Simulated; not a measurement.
Reactions of C₃H₆OSi (`C=C=C(O)[SiH3]`).

Isolated molecules relaxed with PBE0-D4/def2-TZVP; ΔE leaves out vibrations. CCSD(T)/CBS is the MP2 limit (def2-TZVPP, def2-QZVPP) plus CCSD(T) − MP2 in def2-TZVPP, frozen cores. This one scheme is used for every species. DFT in def2-TZVPP. B3LYP here is the variant with VWN-RPA as its local correlation; programs differ in this. Elements past krypton have def2 core potentials. For Sn outer-core shells are correlated without core-valence functions, which leaves a few kJ/mol of doubt a bond. Each species was taken in one conformer, which may not be the lowest.

| reaction | CCSD(T)/CBS(def2) (kJ/mol) |
| --- | --- |
| `C=C=C(O)[SiH3]` + `N[SiH](Cl)Cl` → `[SiH3]N[SiH](Cl)Cl` + `C=C=CO` | ? |
| `C=C=C(O)[SiH3]` + `OCO` → `OC(O)[SiH3]` + `C=C=CO` | 34 |
| `C=C=C(O)[SiH3]` + `NC(S)N[SiH3]` → `C=C=C(O)[SiH2]S` + `NCN[SiH3]` | -93 |
| `C=C=C(O)[SiH3]` + `N=C(O)F` → `N=C(O)[SiH3]` + `C=C=C(O)F` | ? |
| `C=C=C(O)[SiH3]` + `OB(F)[SiH3]` → `OB(F)[SiH2][SiH3]` + `C=C=CO` | -5 |
| `C=C=C(O)[SiH3]` + `N[SiH2][SiH2]Cl` → `[SiH3]N[SiH2][SiH2]Cl` + `C=C=CO` | -50 |
| `C=C=C(O)[SiH3]` + `O[SiH3]` → `C=C=C(O)[SiH2]O` + SiH₄ | -11 |
| `C=C=C(O)[SiH3]` + `[F][SnH]([F])[F]` → `[F][Sn]([F])([F])[SiH3]` + `C=C=CO` | -46 |
| `C=C=C(O)[SiH3]` + `OCC(O)CF` → `C=C=C(O)[SiH2]O` + `CC(O)CF` | ? |
| `C=C=C(O)[SiH3]` + `[Cl][Al]([Cl])[Cl]` → `[SiH3][Al]([Cl])[Cl]` + `C=C=C(O)Cl` | 215 |

Task: Fill in the missing values. (Best estimate.)

Result: The calculation gave: `C=C=C(O)[SiH3]` + `N[SiH](Cl)Cl` → `[SiH3]N[SiH](Cl)Cl` + `C=C=CO`: -50.6 kJ/mol; `C=C=C(O)[SiH3]` + `N=C(O)F` → `N=C(O)[SiH3]` + `C=C=C(O)F`: +47.5 kJ/mol; `C=C=C(O)[SiH3]` + `OCC(O)CF` → `C=C=C(O)[SiH2]O` + `CC(O)CF`: -184.8 kJ/mol.

Largest T1 diagnostic: 0.015, for `[F][SnH]([F])[F]`.

Wall-clock times of runs on species here (4 to 13 atoms): PBE0-D4/def2-TZVPP single point (26 runs), 0.45 to 10 s each on 2 to 4 threads, plus one NVIDIA H100 GPU for one of the runs; PBE0-D4/def2-TZVP vibrational analysis (19 runs), 9 s to 4.2 min each on 2 to 4 threads. They ran on various AMD EPYC, Arm Neoverse and Intel Xeon processors (where recorded). Some hosts and some GPUs were shared with other jobs. The program was a development build.
